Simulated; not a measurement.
Reactions of B$_{2}$FH$_{5}$OSi, SMILES `B[SiH2]OBF`.

Isolated molecules relaxed with PBE0-D4/def2-TZVP; ΔE leaves out vibrations. CBS: MP2 limit from def2 TZ/QZ plus the TZ coupled-cluster correction, frozen cores. This one scheme is used for every species. Functionals use def2-TZVPP. For Ge outer-core shells are correlated without core-valence functions, which leaves a few kJ/mol of doubt a bond. Scalar relativity is left out up to krypton. Each species was taken in one conformer, which may not be the lowest.

```tsv
reaction	PBE0-D4 (kJ/mol)	B2PLYP (kJ/mol)	MP2/CBS(def2) (kJ/mol)	r2SCAN-D4 (kJ/mol)
`B[SiH2]OBF` + `CB[SiH3]` → `B[SiH2]B(C)[SiH3]` + `OBF`	68	93	89	75
`B[SiH2]OBF` + `BN` → `BNB` + `FBO[SiH3]`	-120	-131	-136	-123
`B[SiH2]OBF` + `O[CH2][GeH3]` → `BO[CH2][GeH3]` + `FBO[SiH3]`	-169	-183	-182	-176
`B[SiH2]OBF` + `CC(C)N` → `BNC(C)C` + `FBO[SiH3]`	-178	-186	-188	-182
```

**Question.** Give the CCSD(T)/CBS values in the same order. (Estimate.)

**Answer.** The calculation gave: 85, -127, -176, -180 kJ/mol.

Largest T1 diagnostic: 0.015, for `B[SiH2]B(C)[SiH3]`.

Wall times of runs on species here (5 to 15 atoms): PBE0-D4/def2-TZVPP single point (11 runs), 0.65 to 3.7 s each; PBE0-D4/def2-TZVP vibrational analysis (9 runs), 9 s to 2.9 min each. They ran on 2 to 4 threads of various AMD EPYC and Arm Neoverse processors (where recorded). Some hosts were shared with other jobs. The program was a development build.
